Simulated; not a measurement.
A geometry optimisation was started from the structure below. SiH2(Me)2 (intended: SMILES C[SiH2]C), bond Si1-H4 stretched by 1.4 A.

```xyz
11

Si     0.0189    -0.4622    -0.5232
C      1.4338     0.7202    -0.0729
C     -1.5452     0.0200     0.4402
H      0.7659    -3.1518     0.1434
H     -0.2488    -0.3805    -1.9667
H      1.1855     1.7499    -0.3156
H      2.3411     0.4673    -0.6135
H      1.6640     0.6810     0.9885
H     -2.3738    -0.6360     0.1909
H     -1.8537     1.0372     0.2152
H     -1.3874    -0.0449     1.5134
```
Charge 0, spin multiplicity 1.

Calculation: PBE0-D3(BJ)/def2-TZVP, restricted.

After 11 energy evaluations the energy has fallen by 84.8 kcal/mol and the intended bonds are there. Against the start: Newly counted as bonds: Si1–H4 (2.87 → 1.49 Å). The end point (C2v): minimum.

Final geometry:
```xyz
11

Si     0.0591    -0.5745    -0.4419
C      1.4579     0.6077    -0.0557
C     -1.5111    -0.0898     0.4541
H      0.4521    -1.9572    -0.0455
H     -0.1903    -0.5871    -1.9119
H      1.1997     1.6264    -0.3558
H      2.3708     0.3220    -0.5830
H      1.6755     0.6161     1.0152
H     -2.3248    -0.7807     0.2227
H     -1.8291     0.9149     0.1650
H     -1.3595    -0.0976     1.5364
```

Bonds are judged by distance (1.2 times the sum of covalent radii, 1.32 for bridging hydrogen, 1.5 where pieces are held stiffly; atoms across a flat four-ring of two O, N, S or halogen bridges, and doubly bridged s-block atoms, are not joined).
